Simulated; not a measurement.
Cu+, 28 electrons, occupied as [Ar] 3d10.

Method: scalar-relativistic Kohn-Sham, PBE, spin-polarised, spherical densities, point nucleus; computed with a radial shooting solver on a logarithmic mesh with Libxc functionals.

Energy parts (eV):
part                       energy
total                  -45022.592
kinetic                 45692.610
electron-nucleus      -108171.600
Hartree                 19289.926
exchange-correlation    -1833.528

Orbitals (lengths in bohr, moments of r in powers of bohr; <r^-3> diverges for s and p1/2; r(90%) holds 90 % of the orbital's charge):
| orbital | occ. | eigenvalue (eV) | <r^-3> | r(90%) | <r^2> |
|---|---|---|---|---|---|
| 1s | 2 | -8859.806 | - | 0.0931 | 0.003656 |
| 2s | 2 | -1070.847 | - | 0.364 | 0.06526 |
| 2p | 6 | -925.3718 | 706.1 | 0.338 | 0.05227 |
| 3s | 2 | -123.3222 | - | 1.07 | 0.5876 |
| 3p | 6 | -80.7942 | 89.25 | 1.16 | 0.6670 |
| 3d | 10 | -13.6586 | 7.593 | 1.83 | 1.423 |
| 4s | 0 | -11.8922 | - | 3.93 | 7.778 |
| 4p | 0 | -6.5492 | 3.160 | 5.29 | 13.84 |

The highest occupied level is 3d at -13.659 eV. Summed over all electrons, <r^2> = 19.86 bohr^2, which gives a Langevin (diamagnetic) susceptibility term of -15.7 x 10^-6 cm^3/mol.

Cost: the calculation behind this took 0.2 s (wall time) on one thread (processor not recorded).
